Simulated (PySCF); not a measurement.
silicon monosulfide (SSi), singlet, geometry from GFN2-xTB; B3LYP/6-31G, IEF-PCM(methanol) (PySCF).

The PySCF input:
```python
from pyscf import gto, scf, dft, solvent

mol = gto.M(
    atom='''
Si   -0.00000000   -0.00000000   -1.06660322
S     0.00000000    0.00000000    0.93327782
''',
    basis='6-31g',
    verbose=4,
)

mf = dft.RKS(mol)
mf.xc = 'b3lyp'
mf = mf.PCM()
mf.with_solvent.method = 'IEF-PCM'
mf.with_solvent.eps = 32.613
mf.kernel()
```

Output, abridged:

```
PySCF version 2.14.0

[INPUT] verbose = 4
[INPUT] num. atoms = 2
[INPUT] num. electrons = 30
[INPUT] charge = 0
[INPUT] spin (= nelec alpha-beta = 2S) = 0
[INPUT] symmetry False subgroup None
[INPUT] Mole.unit = angstrom
[INPUT] Symbol           X                Y                Z      unit          X                Y                Z       unit  Magmom
[INPUT]  1 Si     0.000000000000   0.000000000000  -1.066603220000 AA    0.000000000000   0.000000000000  -2.015587969379 Bohr   0.0
[INPUT]  2 S      0.000000000000   0.000000000000   0.933277820000 AA    0.000000000000   0.000000000000   1.763639477931 Bohr   0.0

nuclear repulsion = 59.2713730843111
number of shells = 14
number of NR pGTOs = 92
number of NR cGTOs = 26
basis = 6-31g
ecp = {}

******** <class 'pyscf.solvent._attach_solvent.PCMRKS'> ********
method = PCMRKS
initial guess = minao
damping factor = 0
level_shift factor = 0
DIIS = <class 'pyscf.scf.diis.CDIIS'>
diis_start_cycle = 1
diis_space = 8
diis_damp = 0
SCF conv_tol = 1e-09
SCF conv_tol_grad = None
SCF max_cycles = 50
direct_scf = True
direct_scf_tol = 1e-13
XC library pyscf.dft.libxc version 7.1.2
    S. Lehtola, C. Steigemann, M. J. T. Oliveira, and M. A. L. Marques,  SoftwareX 7, 1–5 (2018)
XC functionals = b3lyp
    P. J. Stephens, F. J. Devlin, C. F. Chabalowski, and M. J. Frisch,  J. Phys. Chem. 98, 11623 (1994)
radial grids:
    Treutler-Ahlrichs [JCP 102, 346 (1995); DOI:10.1063/1.469408] (M4) radial grids

becke partition: Becke, JCP 88, 2547 (1988); DOI:10.1063/1.454033
pruning grids: <function nwchem_prune>
grids dens level: 3
symmetrized grids: False
atomic radii adjust function: <function treutler_atomic_radii_adjust>
small_rho_cutoff = 0
******** <class 'pyscf.solvent.pcm.PCM'> (In testing) ********

WARN: PCM is an experimental feature. It is still in testing.
Features and APIs may be changed in the future.

lebedev_order = 29 (302 grids per sphere)
eps = 32.613
frozen = False
Set gradient conv threshold to 3.16228e-05
Initial guess from minao.
tot grids = 38064
PCM E_diel = -6.67071628968989e-05
Solvent Energy = -6.67071628968989e-05
init E= -687.703590164687
  HOMO = -0.27082516432572  LUMO = -0.0972461495205338  gap/eV = 4.72333
PCM E_diel = -0.0332960913082354
Solvent Energy = -0.0332960913082354
cycle= 1 E= -687.58509717249  delta_E= 0.118  |g|= 0.389  |ddm|= 1.67
  HOMO = -0.256597962947017  LUMO = -0.0960915986726274  gap/eV = 4.36760
PCM E_diel = -0.0750521467108997
Solvent Energy = -0.0750521467108997
cycle= 2 E= -687.142923665408  delta_E= 0.442  |g|= 1.11  |ddm|=    2
  HOMO = -0.282816077023884  LUMO = -0.0969289579287323  gap/eV = 5.05825
PCM E_diel = -0.00533435711385687
Solvent Energy = -0.00533435711385687
cycle= 3 E= -687.656201461867  delta_E= -0.513  |g|= 0.0214  |ddm|= 1.42
  HOMO = -0.289120893338006  LUMO = -0.0996722066120591  gap/eV = 5.15516
PCM E_diel = -0.00542523202992196
Solvent Energy = -0.00542523202992196
cycle= 4 E= -687.656343170081  delta_E= -0.000142  |g|= 0.00691  |ddm|= 0.05
  HOMO = -0.287346739270277  LUMO = -0.0979797351028104  gap/eV = 5.15294
PCM E_diel = -0.00567162861126416
Solvent Energy = -0.00567162861126416
cycle= 5 E= -687.656365754265  delta_E= -2.26e-05  |g|= 0.00144  |ddm|= 0.0152
  HOMO = -0.287434820363596  LUMO = -0.0980439789968398  gap/eV = 5.15359
PCM E_diel = -0.00570694642383375
Solvent Energy = -0.00570694642383375
cycle= 6 E= -687.65636652227  delta_E= -7.68e-07  |g|= 0.000305  |ddm|= 0.00172
  HOMO = -0.287438477920197  LUMO = -0.0980381423808777  gap/eV = 5.15385
PCM E_diel = -0.00571735879925555
Solvent Energy = -0.00571735879925555
cycle= 7 E= -687.656366559893  delta_E= -3.76e-08  |g|= 2.04e-05  |ddm|= 0.00043
  HOMO = -0.287439535495139  LUMO = -0.0980387848746372  gap/eV = 5.15386
PCM E_diel = -0.00571804605935406
Solvent Energy = -0.00571804605935406
cycle= 8 E= -687.656366560056  delta_E= -1.63e-10  |g|= 1.7e-07  |ddm|= 3.37e-05
  HOMO = -0.287439483465486  LUMO = -0.098038726197731  gap/eV = 5.15386
PCM E_diel = -0.00571804443425344
Solvent Energy = -0.00571804443425344
Extra cycle  E= -687.656366560057  delta_E= -6.82e-13  |g|= 8.53e-08  |ddm|= 8.61e-07
converged SCF energy = -687.656366560057
```
